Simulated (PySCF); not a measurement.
Al(H)2(Me)(NH3) (CH₈AlN), SMILES N.[CH3][AlH2] (of its parts, which are bonded in the computed structure), neutral, multiplicity 1. Atoms are numbered in the order given.

```xyz
11

Al    -0.7186     0.1103     0.0000
H     -1.5018    -0.1976     1.3681
H     -1.5018    -0.1976    -1.3681
C      0.6005     1.5979     0.0000
H      0.0899     2.5788     0.0000
H      1.2565     1.5952    -0.8909
H      1.2565     1.5952     0.8909
N      0.5461    -1.5483     0.0000
H      1.1538    -1.5677    -0.8246
H      0.0103    -2.4214     0.0000
H      1.1538    -1.5677     0.8246
```
Charge 0, spin multiplicity 1.

Coordinates come from a TPSSh-D3(BJ)/def2-SVP optimisation.

Method: PySCF 2.14.0 with TDA-LC-ωPBE/def2-SVPD.

Vertical excitations. Isolated molecule, no solvent. State labels are in the subgroup Cs.

Computed excitation energies, oscillator strengths and character:
```json
[
 {"state": "S1", "symmetry": "A\"", "energy (eV)": "6.93", "λ (nm)": "179", "f": "0.034", "main pairs": "HOMO−1→LUMO 62 %, HOMO−1→LUMO+1 21 %"},
 {"state": "S2", "symmetry": "A'", "energy (eV)": "7.06", "λ (nm)": "176", "f": "0.009", "main pairs": "HOMO→LUMO 73 %"},
 {"state": "S3", "symmetry": "A'", "energy (eV)": "7.55", "λ (nm)": "164", "f": "0.140", "main pairs": "HOMO→LUMO+1 73 %"},
 {"state": "S4", "symmetry": "A\"", "energy (eV)": "7.71", "λ (nm)": "161", "f": "0.059", "main pairs": "HOMO−1→LUMO+1 53 %, HOMO−1→LUMO 20 %, HOMO−1→LUMO+7 9 %, HOMO−1→LUMO+2 8 %"},
 {"state": "S5", "symmetry": "A\"", "energy (eV)": "8.01", "λ (nm)": "155", "f": "0.000", "main pairs": "HOMO−1→LUMO+2 58 %, HOMO−1→LUMO+4 10 %, HOMO−1→LUMO 10 %"},
 {"state": "S6", "symmetry": "A'", "energy (eV)": "8.40", "λ (nm)": "148", "f": "0.210", "main pairs": "HOMO→LUMO+2 54 %, HOMO→LUMO+4 19 %, HOMO→LUMO 12 %"},
 {"state": "S7", "symmetry": "A'", "energy (eV)": "8.80", "λ (nm)": "141", "f": "0.163", "main pairs": "HOMO−2→LUMO 55 %, HOMO→LUMO+4 12 %, HOMO−1→LUMO+3 10 %"},
 {"state": "S8", "symmetry": "A\"", "energy (eV)": "8.86", "λ (nm)": "140", "f": "0.058", "main pairs": "HOMO→LUMO+3 57 %, HOMO−1→LUMO+2 12 %, HOMO−1→LUMO+4 11 %"},
 {"state": "S9", "symmetry": "A\"", "energy (eV)": "8.94", "λ (nm)": "139", "f": "0.247", "main pairs": "HOMO−1→LUMO+4 58 %, HOMO→LUMO+3 20 %"},
 {"state": "S10", "symmetry": "A'", "energy (eV)": "8.98", "λ (nm)": "138", "f": "0.200", "main pairs": "HOMO→LUMO+4 44 %, HOMO→LUMO+2 15 %, HOMO−2→LUMO 8 %, HOMO−2→LUMO+1 7 %"},
 {"state": "T1", "symmetry": "A\"", "energy (eV)": "6.40", "λ (nm)": "194", "f": "0", "main pairs": "HOMO−1→LUMO 37 %, HOMO−1→LUMO+1 28 %, HOMO−1→LUMO+4 17 %"},
 {"state": "T2", "symmetry": "A'", "energy (eV)": "6.70", "λ (nm)": "185", "f": "0", "main pairs": "HOMO→LUMO 44 %, HOMO→LUMO+1 21 %, HOMO→LUMO+4 10 %"},
 {"state": "T3", "symmetry": "A'", "energy (eV)": "7.05", "λ (nm)": "176", "f": "0", "main pairs": "HOMO→LUMO+1 45 %, HOMO→LUMO 24 %, HOMO→LUMO+2 14 %"},
 {"state": "T4", "symmetry": "A\"", "energy (eV)": "7.20", "λ (nm)": "172", "f": "0", "main pairs": "HOMO−1→LUMO+2 26 %, HOMO−1→LUMO+1 25 %, HOMO−1→LUMO+4 13 %, HOMO−1→LUMO+7 12 %"}
]
```
Triplets are in the Tamm–Dancoff approximation.
